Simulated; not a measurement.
Results of a calculation; reference values are marked as such.
The astatine ion At39+, configuration [Kr] 4d10 (the NIST ground configuration).

Code: a radial shooting solver on a logarithmic mesh with Libxc functionals. Model: Dirac Kohn-Sham, PBE, spin-unpolarised, spherical densities, finite nucleus; Fermi nuclear charge, rms radius 5.5391 fm.

Energy parts (eV):
| part | energy |
|---|---|
| total | -599414.14 |
| kinetic | 710978.83 |
| electron-nucleus | -1446652.87 |
| Hartree | 145739.35 |
| exchange-correlation | -9479.45 |

Orbitals (lengths in bohr, moments of r in powers of bohr):
| orbital | occ. | eigenvalue (eV) | <r^4> | <r> | small-component weight |
|---|---|---|---|---|---|
| 1s1/2 | 2 | -97309.41 | 2.958e-07 | 0.01529 | 1.06e-01 |
| 2s1/2 | 2 | -18973.64 | 0.00004173 | 0.06361 | 2.46e-02 |
| 2p1/2 | 2 | -18316.22 | 0.00002437 | 0.05197 | 2.47e-02 |
| 2p3/2 | 4 | -15718.02 | 0.00004106 | 0.06128 | 2.15e-02 |
| 3s1/2 | 2 | -5861.818 | 0.001454 | 0.1644 | 8.44e-03 |
| 3p1/2 | 2 | -5565.805 | 0.001248 | 0.1551 | 8.38e-03 |
| 3p3/2 | 4 | -4972.114 | 0.001806 | 0.1714 | 7.47e-03 |
| 3d3/2 | 4 | -4491.325 | 0.001162 | 0.1486 | 7.32e-03 |
| 3d5/2 | 6 | -4366.535 | 0.001295 | 0.1535 | 7.08e-03 |
| 4s1/2 | 2 | -2471.232 | 0.02412 | 0.3412 | 3.41e-03 |
| 4p1/2 | 2 | -2340.618 | 0.02401 | 0.3380 | 3.33e-03 |
| 4p3/2 | 4 | -2162.995 | 0.03204 | 0.3644 | 3.03e-03 |
| 4d3/2 | 4 | -1953.958 | 0.03062 | 0.3545 | 2.87e-03 |
| 4d5/2 | 6 | -1917.658 | 0.03305 | 0.3620 | 2.80e-03 |

The highest occupied level is 4d5/2 at -1917.7 eV. Summed over all electrons, <r^2> = 3.157 bohr^2, which gives a Langevin (diamagnetic) susceptibility term of -2.5 x 10^-6 cm^3/mol. For comparison, the ionisation energy in NIST's Atomic Spectra Database is 1948 eV (theoretical). In exact Kohn-Sham theory the highest level is minus the ionisation energy, but local and semilocal functionals leave it too shallow, through self-interaction and a potential that decays too fast; potentials with the right tail come closer. The density falls to 0.001 e/bohr^3 at r = 1.01 bohr. The electron density at the nucleus is 3.502e+06 e/bohr^3.

The calculation behind this took 0.09 s on one thread (processor not recorded).
